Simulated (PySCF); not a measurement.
**Nuclear quadrupole coupling in In(OEt2)H3**

In(OEt2)H3, C4H13InO.
Z-matrix (Å and degrees, PBE0-D3(BJ)/def2-SVP geometry), rows numbered from 1:
```
In
O   1  2.3641
C   2  1.4235  1  121.84
C   3  1.5115  2  112.43  1   -65.87
C   2  1.4197  1  119.97  3  -172.18
C   5  1.5123  2  113.59  1    99.07
H   3  1.1035  2  108.43  1   170.39
H   3  1.1018  2  106.57  1    55.08
H   4  1.0991  3  111.88  2   -62.28
H   4  1.1002  3  110.47  2    58.38
H   4  1.1007  3  109.87  2   177.32
H   5  1.1052  2  108.64  1  -136.49
H   5  1.1004  2  105.10  1   -22.10
H   6  1.1004  5  111.98  2    65.56
H   6  1.1006  5  109.76  2  -175.03
H   6  1.1001  5  110.59  2   -55.63
H   1  1.7414  2   94.25  3  -139.83
H   1  1.7429  2   97.38  3   100.74
H   1  1.7418  2   94.25  3   -19.27
```

Field gradients from the PBE0/pcSseg-1 (def2-TZVP on In) density (PySCF, non-relativistic but for the core potentials past Kr), principal values in atomic units, ordered |Vxx| ≤ |Vyy| ≤ |Vzz|:

```
atom     Vxx     Vyy      Vzz
  O2  0.1935  1.8618  -2.0553
```

Task: Find the asymmetry η = (Vxx − Vyy)/Vzz and the couplings χ = eQV/h (234.96 MHz × Q in barn × V in au), with Q(17O) = −0.0256 b.

Result: 
| atom | environment | nucleus | η | χzz (MHz) | χxx (MHz) | χyy (MHz) |
| --- | --- | --- | --- | --- | --- | --- |
| O2 | oxygen bonded to 2 C and In | 17O | 0.81 | 12.36 | -1.16 | -11.20 |

Task: What is Vzz at O2 in SI units (1 au = 9.71736 × 10²¹ V/m²)?

Result: -2.0553 au = -19.972 × 10²¹ V/m².

Task: And the gradient at the other heavy atoms, for which no coupling is worked out here?

Result: 
| atom | environment | Vzz (au) | η |
| --- | --- | --- | --- |
| C3 | carbon bonded to C, O and 2 H | 0.455 | 0.14 |
| C4 | carbon bonded to C and 3 H | 0.060 | 0.48 |
| C5 | carbon bonded to C, O and 2 H | 0.454 | 0.16 |
| C6 | carbon bonded to C and 3 H | 0.047 | 0.63 |

Task: What couplings would deuterons (Q(2H) = 0.00286 b) have in place of the hydrogens, at this geometry?

Result: 
```tsv
atom	bonded to	bond length (Å)	Vzz (au)	η	χzz (kHz)
H7	C3	1.104	0.2750	0.10	185
H8	C3	1.102	0.2762	0.07	186
H9	C4	1.099	0.2930	0.03	197
H10	C4	1.100	0.2871	0.03	193
H11	C4	1.101	0.2915	0.03	196
H12	C5	1.105	0.2729	0.08	183
H13	C5	1.100	0.2756	0.08	185
H14	C6	1.100	0.2913	0.03	196
H15	C6	1.101	0.2914	0.03	196
H16	C6	1.100	0.2881	0.02	194
H17	In1	1.741	0.0901	0.09	61
H18	In1	1.743	0.0900	0.08	60
H19	In1	1.742	0.0899	0.09	60
```

One conformer (not necessarily the lowest) at the PBE0-D3(BJ)/def2-SVP geometry, without solvent, vibrations or thermal averaging. Atoms past krypton carry effective core potentials; spin–orbit coupling is left out. With a basis this small, the couplings can be 20 % off.

Run time: a run of the PBE0/pcSseg-1 In:def2-TZVP NMR shielding calculation behind this (19 atoms in its input) took 33 s (wall time) on one thread of Arm Neoverse V2, with a peak memory of 1 GiB. The host was shared with other jobs.
